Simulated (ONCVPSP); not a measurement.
**Scattering properties, ONCV potential for ytterbium**

Yb, optimised norm-conserving Vanderbilt (ONCV), made with ONCVPSP 4.0.1 (Wu-Cohen, non-relativistic). Core [Kr] 4d10, reference 4f13 5s2 5p6 (charge +3). Waves: 5s: rc 1.90 bohr, ncon 3, nbas 6, qcut 5.5 1/bohr, 2 projectors, debl 3.6 Ha; 5p: rc 1.50 bohr, ncon 4, nbas 8, qcut 5 1/bohr, 2 projectors, debl 0.9 Ha; d scattering state at 0.13 Ha: rc 1.70 bohr, ncon 4, nbas 7, qcut 5.6 1/bohr, 1 projector; 4f: rc 0.65 bohr, ncon 5, nbas 10, qcut 17.6 1/bohr, 2 projectors, debl 0.6 Ha. Local part: polynomial inside 0.60 bohr (lpopt 5, dvloc0 -1 Ha). Core correction: none.

In the s channel the program set the typed energies aside and used -2.781, 0.050 Ha. In the p channel the program set the typed energies aside and used -2.027, 0.250 Ha. In the d channel the program set the typed energies aside and used 0.050 Ha. In the f channel the program set the typed energies aside and used -1.511, 0.250 Ha.

The phase is arctan(r·R′/R) of the radial function R(r), unwrapped; energies in Ha, scanned from -4 to 5 Ha. A pole is an energy at which the radial function vanishes at the test radius. The pseudo phase is shifted by a multiple of π to meet the all-electron one at the reference energy, and phase errors are pseudo minus all-electron; the curves can meet again beyond the range given. Levels narrower than the energy grid can be missing from the lists of poles.

```json
{"channel": "s", "radius (bohr)": "1.93", "reference energy (Ha)": "-2.78", "poles, all-electron": "-2.30, 4.93", "poles, pseudo": "-2.30, 1.63", "unbroken range about the reference energy with phases within 0.05 rad": "below 1.3", "phase error 1 Ha above the reference energy (rad)": "-0.000"}
{"channel": "p", "radius (bohr)": "1.52", "reference energy (Ha)": "-2.03", "poles, all-electron": "0.43", "poles, pseudo": "0.43", "unbroken range about the reference energy with phases within 0.05 rad": "below 4.8", "phase error 1 Ha above the reference energy (rad)": "-0.000"}
{"channel": "d", "radius (bohr)": "1.73", "reference energy (Ha)": "0.05", "poles, all-electron": "1.33", "poles, pseudo": "-3.20, 1.33", "unbroken range about the reference energy with phases within 0.05 rad": "-2.8 to 4.1", "phase error 1 Ha above the reference energy (rad)": "-0.000"}
{"channel": "f", "radius (bohr)": "0.66", "reference energy (Ha)": "-1.51", "poles, all-electron": "none", "poles, pseudo": "none", "unbroken range about the reference energy with phases within 0.05 rad": "the whole range", "phase error 1 Ha above the reference energy (rad)": "+0.000"}
```

Note: ghosts flagged at negative energy: s at -907.9 eV, p at -379.6 eV, d at -87.5 eV; GHOST(+) flagged for s at 44.8 eV. A true bound ghost makes a file unfit for plane-wave use.

Phases in the f channel:

| E (Ha) | all-electron | pseudo |
| --- | --- | --- |
| -3.98 | -0.420 | -0.420 |
| -3.50 | -0.570 | -0.570 |
| -3.02 | -0.705 | -0.705 |
| -2.54 | -0.824 | -0.824 |
| -2.06 | -0.927 | -0.927 |
| -1.58 | -1.015 | -1.015 |
| -1.10 | -1.091 | -1.091 |
| -0.62 | -1.156 | -1.156 |
| -0.14 | -1.213 | -1.213 |
| 0.34 | -1.262 | -1.262 |
| 0.82 | -1.305 | -1.305 |
| 1.30 | -1.344 | -1.344 |
| 1.78 | -1.378 | -1.378 |
| 2.26 | -1.409 | -1.409 |
| 2.74 | -1.437 | -1.437 |
| 3.22 | -1.463 | -1.463 |
| 3.70 | -1.487 | -1.487 |
| 4.18 | -1.509 | -1.509 |
| 4.66 | -1.530 | -1.530 |

The ONCVPSP run behind this needed 5.2 s on one thread (processor not recorded).
